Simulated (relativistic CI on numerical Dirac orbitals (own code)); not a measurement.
Computed by Dirac-Coulomb-Breit CI, separate exchange-only KLI orbitals for each configuration, model QED, unscaled Slater integrals (own radial code, finite nucleus).

The strongest absorption lines from the ground level of an ion, among the configurations computed and to levels below about 8300 eV (vacuum wavelength in Å, gf): 1.5016 (0.037), 1.5192 (0.031), 1.7190 (0.074), 1.7600 (0.071), 2.3519 (0.21), 2.5111 (0.27), 12.106 (0.73), 59.567 (0.067).

(1) Which ion is it?
A. Fr⁷⁸⁺
B. Tl⁷⁰⁺
C. Fr⁷⁶⁺
D. Fr⁷⁴⁺

## Answers

(1) C. Fr⁷⁶⁺ has 11 electrons and the ground level 3s 2S_1/2; the strongest line goes to 3p 2P°_3/2. The pattern of lines fixes the number of electrons, and along that sequence the line energies rise steadily with the charge (about as its square where n changes within one kind of shell, about linearly where n is kept but much faster in heavy ions where fine structure, which grows about as Z⁴, sets the gap, and irregularly where shells cross), which fixes Z. Configurations outside the model, such as inner-shell arrays, can give stronger lines. At this charge energies of transitions that change n are usually good to better than 1 %, and those within a shell (Δn = 0) to a few per cent.

The run behind this took 0.95 s of wall time on one thread (processor not recorded).
